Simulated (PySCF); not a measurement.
Molecule: `[Cl+]1[GaH-]([C]#C)[Cl+][GaH2-]1`, C2H4Cl2Ga2.

Atoms are numbered as in `[CH:1]#[C:2][GaH-:3]1[Cl+:4][GaH2-:5][Cl+:6]1`. Each H is labelled by its parent atom. Ha(Ga5) is cis to C2 on the ring; Hb(Ga5) is trans to C2 on the ring.

Geometry PBE0-D3(BJ)/def2-SVP throughout; GIAO in PySCF 2.14, gas phase, one conformer, non-relativistic; equivalent atoms averaged; basis pcSseg-1.

(1) How do the shifts δ (against TMS, GaH4-, HCl at the same level) depend on the functional? (ppm; last column core-seconds on shared hosts with different chips, so compare them loosely)

(2) Which nucleus moves most, in ppm?

Results:

(1) 
```csv
functional,kind,C1,C2,Ga5,Ga3,Cl4/Cl6,Ha(Ga5),Hb(Ga5),H(Ga3),H(C1),core-s
HF,Hartree–Fock,112.1,90.3,171.7,139.8,-48.9,4.67,4.62,4.32,2.72,22
LDA,LDA,106.5,101.0,335.4,267.9,77.8,6.06,6.01,5.69,2.23,35
PBE,GGA,99.6,93.2,275.6,219.7,49.8,5.63,5.58,5.27,2.25,42
BLYP,GGA,97.1,92.7,271.2,216.7,52.0,5.62,5.57,5.27,2.19,37
BP86,GGA,99.6,92.9,279.5,222.4,52.6,5.70,5.65,5.34,2.29,36
OPBE,GGA,95.4,87.6,226.0,172.0,28.6,5.29,5.24,4.94,2.28,34
KT2,GGA,93.9,85.6,273.8,213.6,51.6,5.59,5.54,5.25,2.58,35
KT3,GGA,90.0,82.7,227.4,172.6,31.9,5.21,5.16,4.88,2.43,34
B97-D,GGA,94.3,88.1,254.3,198.7,41.0,5.54,5.49,5.19,2.27,34
B3LYP,global hybrid,101.6,93.0,251.1,200.1,27.3,5.40,5.35,5.05,2.26,29
PBE0,global hybrid,104.5,93.2,246.6,195.7,18.9,5.35,5.30,4.99,2.36,52
mPW1PW91,global hybrid,104.1,92.7,243.8,192.3,18.0,5.33,5.28,4.98,2.34,29
WP04,global hybrid,95.2,86.8,182.0,124.5,3.5,4.67,4.62,4.38,2.03,24
B97-2,global hybrid,100.4,89.8,234.6,183.9,16.6,5.27,5.22,4.92,2.33,32
BHandHLYP,global hybrid,106.6,92.8,220.6,175.6,-4.5,5.08,5.03,4.74,2.40,36
CAM-B3LYP,range-separated hybrid,105.7,94.4,256.0,206.0,14.3,5.32,5.27,4.97,2.29,36
wB97X-D,range-separated hybrid,105.6,91.7,254.2,202.7,11.5,5.30,5.25,4.94,2.36,34
LC-wPBE,range-separated hybrid,110.5,95.1,247.1,200.1,-8.7,5.13,5.07,4.78,2.32,43
```

(2) Ga5 (Ga bonded to 2 Cl, 2 H, in a 4-membered ring): from 171.7 ppm with HF to 335.4 ppm with LDA. The smallest spread is 0.69 ppm, at H(C1). Proton shifts span only some 12 ppm, so a few tenths of a ppm matter as much there as several ppm in carbon.

Relativistic effects, spin–orbit coupling among them, are left out; they matter for Ga and for the light atoms bonded to it.

Hardware for the timed runs behind this: one thread of Arm Neoverse N1 (where recorded). Some machines were shared with other jobs.
